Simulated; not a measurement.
Ra+, 87 electrons, occupied as [Hg] 6p5 7s1 7p1 (not the ground configuration). Calculated with a radial shooting solver on a logarithmic mesh with Libxc functionals: Dirac Kohn-Sham, exchange-only B88, spin-unpolarised, spherical densities, finite nucleus; open shells are shared between the two j in proportion to 2j + 1; Fermi nuclear charge, rms radius 5.7211 fm.

Normalised radial functions P(r) = r R(r) (large component), r in bohr:

r	7s1/2	7p3/2
0.00344	0.0409	0.0032
0.004775	0.0445	0.0057
0.006629	0.0443	0.0097
0.009203	0.0375	0.0160
0.01277	0.0212	0.0251
0.01773	-0.0059	0.0368
0.02462	-0.0394	0.0481
0.03417	-0.0652	0.0523
0.04744	-0.0599	0.0387
0.06586	-0.0069	-0.0002
0.09142	0.0700	-0.0517
0.1269	0.0912	-0.0713
0.1762	-0.0046	-0.0148
0.2446	-0.1254	0.0807
0.3395	-0.0740	0.0869
0.4713	0.1305	-0.0458
0.649	0.1769	-0.1535
0.901	-0.0746	-0.0575
1.251	-0.3034	0.1694
1.736	-0.1477	0.2506
2.41	0.2866	0.0419
3.346	0.5744	-0.3048
4.645	0.5012	-0.5032
6.448	0.2357	-0.4084
8.951	0.0557	-0.1809
12.43	0.0056	-0.0401
17.25	0.0002	-0.0036

7s1/2: eigenvalue -8.951 eV, 6 radial nodes at r = 0.0167, 0.0679, 0.174, 0.385, 0.834, 1.96 bohr, <r> = 4.06 bohr, 90 % of the charge inside 5.80 bohr. 7p3/2: eigenvalue -5.238 eV, 5 radial nodes at r = 0.0658, 0.185, 0.429, 0.983, 2.51 bohr, <r> = 5.43 bohr, 90 % of the charge inside 7.78 bohr.

Cost: the run behind this needed 0.19 s on one thread (processor not recorded).
